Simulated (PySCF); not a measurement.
The aim was a calculation of C$_{2}$H$_{7}$Al, charge -1, doublet, at a GFN2-xTB geometry (such geometries of metal compounds can be far from the true shape) (a state made from the parent by changing its charge; the spin is typed, not shown lowest) (in this run its highest filled SCF level lies above zero, so its values depend strongly on the basis, on diffuse functions most of all) with SCAN/6-31G* (PySCF).

Here is a job for PySCF.
```python
from pyscf import gto, scf, dft

mol = gto.Mole()
mol.atom = '''
    Al    0.729791   -0.114475   -0.084578
    C    -0.720476   -1.528481    0.402992
    H    -0.329936   -2.556121    0.338070
    H    -1.604100   -1.510800   -0.252707
    H    -1.113299   -1.430720    1.427738
    C    -0.272820    1.711438   -0.119545
    H     0.372405    2.527080   -0.481753
    H    -0.633440    2.042261    0.867613
    H    -1.156798    1.726549   -0.774829
    H     0.937660   -0.407813   -1.725299
'''
mol.basis = '6-31g*'
mol.charge = -1
mol.spin = 1
mol.verbose = 4
mol.build()

mf = dft.UKS(mol)
mf.xc_code = 'scan'
mf.kernel()
```

The log (banner, timings and long lists left out):

```
PySCF version 2.14.0

[INPUT] verbose = 4
[INPUT] num. atoms = 10
[INPUT] num. electrons = 33
[INPUT] charge = -1
[INPUT] spin (= nelec alpha-beta = 2S) = 1
[INPUT] symmetry False subgroup None
[INPUT] Mole.unit = angstrom
[INPUT] Symbol           X                Y                Z      unit          X                Y                Z       unit  Magmom
[INPUT]  1 Al     0.729791000000  -0.114475000000  -0.084578000000 AA    1.379105118172  -0.216326398110  -0.159829256163 Bohr   0.0
[INPUT]  2 C     -0.720476000000  -1.528481000000   0.402992000000 AA   -1.361502319322  -2.888410476601   0.761544510391 Bohr   0.0
[INPUT]  3 H     -0.329936000000  -2.556121000000   0.338070000000 AA   -0.623488678634  -4.830368631249   0.638859710932 Bohr   0.0
[INPUT]  4 H     -1.604100000000  -1.510800000000  -0.252707000000 AA   -3.031309676415  -2.854998228993  -0.477547019760 Bohr   0.0
[INPUT]  5 H     -1.113299000000  -1.430720000000   1.427738000000 AA   -2.103830204752  -2.703668960938   2.698033797634 Bohr   0.0
[INPUT]  6 C     -0.272820000000   1.711438000000  -0.119545000000 AA   -0.515555081304   3.234149099173  -0.225907309561 Bohr   0.0
[INPUT]  7 H      0.372405000000   2.527080000000  -0.481753000000 AA    0.703743457419   4.775489094866  -0.910381229688 Bohr   0.0
[INPUT]  8 H     -0.633440000000   2.042261000000   0.867613000000 AA   -1.197028116344   3.859313964880   1.639550952112 Bohr   0.0
[INPUT]  9 H     -1.156798000000   1.726549000000  -0.774829000000 AA   -2.186031401445   3.262704750642  -1.464214603371 Bohr   0.0
[INPUT] 10 H      0.937660000000  -0.407813000000  -1.725299000000 AA    1.771920597960  -0.770654880037  -3.260342592986 Bohr   0.0

nuclear repulsion = 93.1113703523079
number of shells = 34
number of NR pGTOs = 133
number of NR cGTOs = 60
basis = 6-31g*
ecp = {}

******** <class 'pyscf.dft.uks.UKS'> ********
method = UKS
initial guess = minao
damping factor = 0
level_shift factor = 0
DIIS = <class 'pyscf.scf.diis.CDIIS'>
diis_start_cycle = 1
diis_space = 8
diis_damp = 0
SCF conv_tol = 1e-09
SCF conv_tol_grad = None
SCF max_cycles = 50
direct_scf = True
direct_scf_tol = 1e-13
number electrons alpha = 17  beta = 16
XC library pyscf.dft.libxc version 7.1.2
    S. Lehtola, C. Steigemann, M. J. T. Oliveira, and M. A. L. Marques,  SoftwareX 7, 1–5 (2018)
XC functionals = LDA,VWN
    P. A. M. Dirac,  Math. Proc. Cambridge Philos. Soc. 26, 376 (1930)
    F. Bloch,  Z. Phys. 57, 545 (1929)
    S. H. Vosko, L. Wilk, and M. Nusair,  Can. J. Phys. 58, 1200 (1980)
radial grids:
    Treutler-Ahlrichs [JCP 102, 346 (1995); DOI:10.1063/1.469408] (M4) radial grids

becke partition: Becke, JCP 88, 2547 (1988); DOI:10.1063/1.454033
pruning grids: <function nwchem_prune>
grids dens level: 3
symmetrized grids: False
atomic radii adjust function: <function treutler_atomic_radii_adjust>
small_rho_cutoff = 0
<class 'pyscf.dft.uks.UKS'> does not have attributes  xc_code
Set gradient conv threshold to 3.16228e-05
tot grids = 116072
init E= -320.621575389439

cycle= 1 E= -320.76911216489  delta_E= -0.148  |g|= 0.56  |ddm|=  1.8
cycle= 2 E= -320.313068081157  delta_E= 0.456  |g|= 0.991  |ddm|=  1.9
cycle= 3 E= -320.951709026313  delta_E= -0.639  |g|= 0.0687  |ddm|= 1.37
cycle= 4 E= -320.955722070534  delta_E= -0.00401  |g|= 0.0257  |ddm|= 0.217
cycle= 5 E= -320.956377927047  delta_E= -0.000656  |g|= 0.00345  |ddm|= 0.0666
cycle= 6 E= -320.956387021729  delta_E= -9.09e-06  |g|= 0.000684  |ddm|= 0.00722
cycle= 7 E= -320.956387318933  delta_E= -2.97e-07  |g|= 0.000115  |ddm|= 0.0012
cycle= 8 E= -320.956387329914  delta_E= -1.1e-08  |g|= 2.24e-05  |ddm|= 0.000305
cycle= 9 E= -320.956387330387  delta_E= -4.72e-10  |g|= 6.59e-06  |ddm|= 5.69e-05
Extra cycle  E= -320.956387330389  delta_E= -2.61e-12  |g|= 6.65e-06  |ddm|= 2.86e-05
converged SCF energy = -320.956387330389  <S^2> = 0.75105628  2S+1 = 2.001056
```

**Question.** Find the mistake and give the fix.

**Answer.** The functional was set on a name that is no attribute, so the default LDA ran. The run ends without an error, but with the wrong result: -320.95639 Eh against -322.77954 Eh for the correct input (1144.0 kcal/mol). Signs: functional in use LDA,VWN in place of scan. Mend: mf.xc.
```diff
 mf = dft.UKS(mol)
-mf.xc_code = 'scan'
+mf.xc = 'scan'
 mf.kernel()
```
